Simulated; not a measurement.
Es2+, configuration [Rn] 5f7 6d2 7p2 (not the ground configuration). Method: non-relativistic Kohn-Sham, BLYP, spin-polarised, spherical densities, point nucleus; open shells are filled with parallel spins first (spin-orbit coupling, left out, can overturn this in heavy ions); relativity is left out, which matters for an element this heavy; computed with a radial shooting solver on a logarithmic mesh with Libxc functionals.

Normalised radial functions P(r) = r R(r), r in bohr:

r,6d up
0.001804,0.0000
0.002484,0.0001
0.003421,0.0002
0.004711,0.0005
0.006436,0.0012
0.008864,0.0030
0.01221,0.0070
0.01681,0.0156
0.02315,0.0332
0.03188,0.0652
0.04355,0.1129
0.05998,0.1689
0.0826,0.1942
0.1137,0.1266
0.1566,-0.0587
0.214,-0.2438
0.2947,-0.2123
0.4058,0.1098
0.5589,0.3971
0.7697,0.2380
1.052,-0.2870
1.448,-0.7374
1.994,-0.7770
2.746,-0.5049
3.782,-0.2081
5.167,-0.0499
7.115,-0.0053
9.798,-0.0002

6d up: eigenvalue -26.034 eV, 3 radial nodes at r = 0.144, 0.370, 0.898 bohr, <r> = 2.03 bohr, 90 % of the charge inside 2.98 bohr.

Timing: the run behind this took 0.26 s of wall time on one thread (processor not recorded).
